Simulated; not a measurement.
Abridged output of a molecular run:

```
Functional definition: HF
1107 factors; integrals over basis functions are off by at most 1.4e-3 eV
mean field evaluation 1: about -11941.7108 eV, gradient 5.1e1 eV
mean field evaluation 2: about -11941.8963 eV, gradient 5.1e1 eV
mean field evaluation 4: about -11947.0338 eV, gradient 4.8e0 eV
mean field evaluation 8: about -11947.1160 eV, gradient 4.6e-1 eV
mean field -11947.11777274 eV, -439.0484801009 hartree, gradient 1.2e-6 eV, S^2 0.000000; 0 other end points of the search recorded, 0 dependent functions left out
7 core orbitals not correlated: weight in the atoms' cores, before any rotation towards them, 1.000 or more for the frozen orbitals, at most 0.000 for the correlated occupied ones
reference -11947.11777274 eV, -439.0484801009 hartree; 20, 20 occupied and 86, 86 virtual orbitals, 1107 factors
second order -30.06008666 eV of doubles, -0.00000000 eV of singles
cycle   1  -29.89859384 eV  change    1.6e-1 eV  update   1.3e-1
cycle   2  -30.64772236 eV  change   -7.5e-1 eV  update   3.8e-2
cycle   3  -30.84077629 eV  change   -1.9e-1 eV  update   1.9e-2
cycle   4  -30.82752761 eV  change    1.3e-2 eV  update   4.1e-3
cycle   5  -30.82455520 eV  change    3.0e-3 eV  update   1.7e-3
cycle   6  -30.82539050 eV  change   -8.4e-4 eV  update   5.1e-4
cycle   7  -30.82508734 eV  change    3.0e-4 eV  update   1.9e-4
cycle   8  -30.82488740 eV  change    2.0e-4 eV  update   7.1e-5
cycle   9  -30.82490298 eV  change   -1.6e-5 eV  update   3.1e-5
perturbative correction -0.90323658 eV, -0.0331933322 hartree
Total energy: -11978.84591231 eV, -440.2144677238 hartree
```

Its atoms:

Z-matrix (Å, degrees):
```
C
C 1 1.519
O 1 1.418 2 103.4
H 1 1.089 2 111.6 3 -117.8
H 1 1.092 2 112.1 3 117.8
F 2 1.366 1 110.6 3 98.9
O 2 1.388 1 103.7 3 -18.1
H 2 1.090 1 115.9 3 -138.2
C 3 1.344 1 109.7 2 13.7
O 9 1.180 3 125.8 1 175.1
```

Which basis set was used?
A. def2-SVP
B. cc-pV(T+d)Z
C. cc-pV(Q+d)Z
D. def2-TZVPP

A. It gives 113 functions.

Write the keys of the input that set method, charge and spin (a neutral closed shell needs none for the last two).


```yaml
correlation: {method: ccsd_t}
```

Wall times of runs on this molecule (10 atoms): CCSD(T)/def2-SVP single point, 12 s; CCSD(T)/def2-TZVPP single point, 5.6 min. They ran on 4 threads of Arm Neoverse V1. The hosts were shared, so the times are rough. The program was a development build.
